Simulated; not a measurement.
`C[C]([GeH3])=[Se]` + `CCO` → `CC[O][GeH3]` + `CC=[Se]`  (ligand exchange at a Ge–C bond)

Isolated molecules relaxed with PBE0-D4/def2-TZVP; ΔE leaves out vibrations. CCSD(T)/CBS is the MP2 limit (def2-TZVPP, def2-QZVPP) plus CCSD(T) − MP2 in def2-TZVPP, frozen cores. DFT in def2-TZVPP. HSE06 is defined as in plane-wave codes. For Ge, Se outer-core shells are correlated without core-valence functions, which leaves a few kJ/mol of doubt a bond. Scalar relativity is left out up to krypton. Each species was taken in one conformer, which may not be the lowest.

`C[C]([GeH3])=[Se]`:

```xyz
10

C     1.203   -0.158    0.822
C     0.396    0.582   -0.184
Ge   -1.351   -0.185   -0.662
Se    0.941    2.076   -0.940
H     2.155    0.332    1.028
H     1.389   -1.182    0.475
H     0.637   -0.258    1.756
H    -2.042    0.700   -1.699
H    -2.201   -0.300    0.618
H    -1.127   -1.606   -1.214
```

`CCO`:

```xyz
9

C    -0.618    0.353   -0.572
C     0.162   -0.082    0.649
O     1.063   -1.137    0.379
H    -1.339    1.133   -0.315
H    -1.161   -0.492   -1.003
H     0.047    0.758   -1.340
H    -0.516   -0.468    1.414
H     0.688    0.777    1.089
H     1.674   -0.842   -0.301
```

`CC[O][GeH3]`:

```xyz
12

C    -1.238   -0.027    1.510
C    -0.580   -0.306    0.181
O     0.595    0.470    0.079
Ge    1.568    0.320   -1.402
H    -1.494    1.031    1.594
H    -2.153   -0.615    1.616
H    -0.563   -0.282    2.330
H    -1.274   -0.065   -0.638
H    -0.344   -1.378    0.098
H     2.031   -1.143   -1.554
H     2.747    1.275   -1.199
H     0.704    0.720   -2.615
```

`CC=[Se]`:

```xyz
7

C     0.165    0.351   -0.566
C    -0.245   -0.322    0.686
Se    0.177   -1.950    1.175
H     0.709    1.274   -0.330
H    -0.723    0.663   -1.128
H     0.786   -0.289   -1.191
H    -0.870    0.272    1.353
```

(1) Is it downhill or uphill in electronic energy at CCSD(T)/CBS, and by how much? (Estimate.)

(2) What do these levels give: r2SCAN0-D4, PBE-QIDH, PBE, PBE0, r2SCANh, HSE06, HF/def2-SVP, MP2/def2-SVP, CCSD(T)/def2-SVP, MP2/def2-TZVPP, CCSD/def2-TZVPP, SCS-MP2/def2-QZVPP? (Best estimate.)

Largest T1 diagnostic among the species: 0.016.

Answers

(1) The program gave: Downhill: ΔE = -33.2 kJ/mol.

(2) Computed: r2SCAN0-D4 -37.4, PBE-QIDH -34.8, PBE -32.8, PBE0 -34.1, r2SCANh -38.1, HSE06 -33.9, HF/def2-SVP -54.2, MP2/def2-SVP -40.7, CCSD(T)/def2-SVP -43.4, MP2/def2-TZVPP -33.4, CCSD/def2-TZVPP -39.0, SCS-MP2/def2-QZVPP -38.3 kJ/mol.

From BLYP to BHLYP (50 % exact exchange), in def2-TZVPP and without D4, ΔE moves by −3.9 kJ/mol. The D4 term adds +4.3 kJ/mol with B3LYP and +2.2 kJ/mol with PBE0; it sums over pairs of atoms, weighted by their polarisabilities, and B3LYP, whose exchange is more repulsive, gets the larger term. Leaving LDA and LC-ωPBE aside and taking each functional with its dispersion term where it has one, the values, not all of them listed here, spread over 14.5 kJ/mol, from B97M-V to PBE-D4. LDA lies +5.1 kJ/mol from PBE without D4.

B3LYP here is the variant with VWN-RPA as its local correlation; programs differ in this.

Wall times of runs on species here (7 to 12 atoms): PBE-D4/def2-TZVPP single point (4 runs), 2.1 to 4.9 s each on 2 to 4 threads; PBE0-D4/def2-TZVPP single point (4 runs), 2.2 to 6.5 s each on 2 to 4 threads; CCSD(T)/def2-SVP single point (4 runs), 2 to 9.5 s each on 2 to 4 threads, plus one NVIDIA H100 GPU for one of the runs; B97M-V/def2-TZVPP single point (4 runs), 5.5 to 16 s each on 2 to 4 threads; PBE0-D4/def2-TZVP relaxation (4 runs), 14 to 57 s each on 2 to 4 threads, plus one NVIDIA H100 GPU for one of the runs; PBE0-D4/def2-TZVP vibrational analysis (4 runs), 63 s to 5 min each on 2 to 4 threads, plus one NVIDIA H100 GPU for one of the runs. They ran on various AMD EPYC and Arm Neoverse processors (where recorded). Some hosts and some GPUs were shared with other jobs. The program was a development build.
